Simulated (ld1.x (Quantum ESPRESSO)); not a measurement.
# Lr (Z = 103) PAW: all-electron and pseudo phase curves

ld1.x (Quantum ESPRESSO) 7.5 input, shortened:

```
&input
   title='Lr', zed=103., rel=1, dft='PW91', iswitch=3,
   config='[Rn] 5f14 6d0 7s1 7p0'
 /
 &inputp
   pseudotype=3, lpaw=.true., tm=.true., lloc=-1, rcloc=1.15,
   nlcc=.true., new_core_ps=.true., rcore=0.55,
   which_augfun='PSQ', rmatch_augfun_nc=.true.
 /
8
6S  1  0   2.00   0.00  1.50  1.75  0.0
7S  2  0   1.00   0.00  1.50  1.75  0.0
6P  2  1   6.00   0.00  2.15  2.90  0.0
7P  3  1   0.00   0.00  2.15  2.90  0.0
6D  3  2   0.00   0.00  3.05  3.40  0.0
6D  3  2   0.00   0.10  3.05  3.40  0.0
5F  4  3  14.00   0.00  1.00  1.05  0.0
5F  4  3   0.00   3.30  1.00  1.05  0.0
 &test
   configts(1)='5f14 6s2 6p6 6d0 7s1 7p0'
 /
```

The phase is arctan(r·u′/u) with u = r·R(r), unwrapped; energies in Ry, scanned from -8 to 5 Ry. A pole is an energy at which the radial function vanishes at the test radius. The pseudo phase is shifted by a multiple of π to meet the all-electron one at the reference energy, and phase errors are pseudo minus all-electron; the curves can meet again beyond the range given. Levels narrower than the energy grid can be missing from the lists of poles. Where the grid stepped over a known ghost or core level, its pole and its step of π were put in at the level’s energy.

| channel | radius (bohr) | reference energy (Ry) | poles, all-electron | poles, pseudo | unbroken range about the reference energy with phases within 0.05 rad | phase error 1 Ry above the reference energy (rad) |
| --- | --- | --- | --- | --- | --- | --- |
| s | 3.70 | -1.35 | -0.78, 3.59 | -0.78, 3.53 | the whole range | -0.000 |
| p | 3.70 | -0.85 | -3.37, 0.46 | -3.37, -2.86, 0.45, 4.58 | -2.9 to 1.9 | -0.001 |
| d | 3.70 | -1.14 | -0.92, 2.35 | -0.86, -0.26, 0.43 | -1.2 to -0.8 | -3.318 |
| f | 3.70 | -2.08 | -2.05, 1.19 | -2.05, 1.19 | the whole range | +0.000 |

Note: ghost state, extra bound levels that the all-electron valence spectrum of the same l lacks: p at -38.9 eV (s, d not tested). A true bound ghost makes a file unfit for plane-wave use. Its overlap operator is not positive definite in a basis up to 400 Ry (lowest eigenvalue s -0.10, d -1.95), so the file is unfit for use: the generalised eigenproblem breaks down once the basis is large enough, and its test numbers describe a broken file.

Phases in the s channel:

```tsv
E (Ry)	all-electron	pseudo
-8.00	1.465	1.465
-7.52	1.461	1.461
-7.04	1.456	1.456
-6.56	1.450	1.450
-6.08	1.445	1.445
-5.60	1.438	1.438
-5.12	1.429	1.429
-4.64	1.418	1.418
-4.16	1.405	1.405
-3.68	1.386	1.386
-3.20	1.359	1.359
-2.72	1.315	1.315
-2.24	1.221	1.221
-1.76	0.833	0.833
-1.28	-1.203	-1.203
-0.80	-1.563	-1.563
-0.32	-1.683	-1.683
0.16	-1.792	-1.792
0.64	-2.002	-2.005
1.12	-2.967	-2.993
1.60	-4.264	-4.274
2.08	-4.521	-4.525
2.56	-4.616	-4.620
3.04	-4.670	-4.673
3.52	-4.708	-4.712
4.00	-4.740	-4.745
4.48	-4.772	-4.780
4.96	-4.812	-4.826
```

Cost: the run behind this took 2.4 s (wall time) on one thread (processor not recorded).
